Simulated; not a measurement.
Pa7+, 84 electrons, occupied as [Xe] 4f14 5d9 6s2 6p5 (not the ground configuration).

Method: scalar-relativistic Kohn-Sham, LDA (Slater exchange, Perdew-Wang correlation), spin-polarised, spherical densities, finite nucleus; open shells are filled with parallel spins first (spin-orbit coupling, left out, can overturn this in heavy ions); Fermi nuclear charge, rms radius 5.6995 fm; computed with a radial shooting solver on a logarithmic mesh with Libxc functionals.

Energy parts (eV):
| part | energy |
|---|---|
| total | -739160.31 |
| kinetic | 864148.47 |
| electron-nucleus | -1859024.54 |
| Hartree | 267834.14 |
| exchange-correlation | -12118.37 |

Orbitals (lengths in bohr, moments of r in powers of bohr; <r^-3> diverges for s and p1/2):
orbital,occ.,eigenvalue (eV),<r>,<r^-3>
1s up,1,-112902.1,0.01389,-
1s down,1,-112902.0,0.01389,-
2s up,1,-21105.54,0.05831,-
2s down,1,-21105.30,0.05831,-
2p up,3,-17635.59,0.05414,45310
2p down,3,-17635.37,0.05414,45310
3s up,1,-5381.451,0.1504,-
3s down,1,-5381.300,0.1504,-
3p up,3,-4414.923,0.1543,10940
3p down,3,-4414.764,0.1543,10940
3d up,5,-3557.769,0.1403,1229
3d down,5,-3557.569,0.1403,1229
4s up,1,-1432.233,0.3261,-
4s down,1,-1431.974,0.3261,-
4p up,3,-1115.969,0.3507,2863
4p down,3,-1115.706,0.3507,2863
4d up,5,-791.7757,0.3642,292.3
4d down,5,-791.4772,0.3641,292.4
4f up,7,-446.2129,0.3617,64.93
4f down,7,-445.8956,0.3616,64.97
5s up,1,-389.2105,0.6786,-
5s down,1,-388.2222,0.6782,-
5p up,3,-290.7544,0.7606,683.9
5p down,3,-289.6669,0.7603,685.0
5d up,5,-184.9882,0.8842,58.11
5d down,4,-183.8374,0.8839,58.18
6s up,1,-127.4992,1.399,-
6s down,1,-126.3892,1.400,-
6p up,3,-99.1050,1.617,155.2
6p down,2,-98.0780,1.621,154.3

The highest occupied level is 6p down at -98.078 eV. The density falls to 0.001 e/bohr^3 at r = 3.10 bohr. Summed over all electrons, <r^2> = 37.00 bohr^2, which gives a Langevin (diamagnetic) susceptibility term of -29.3 x 10^-6 cm^3/mol. Spin moment in Bohr magnetons: 2.

Time and hardware: the run behind this needed 0.37 s on one thread (processor not recorded).
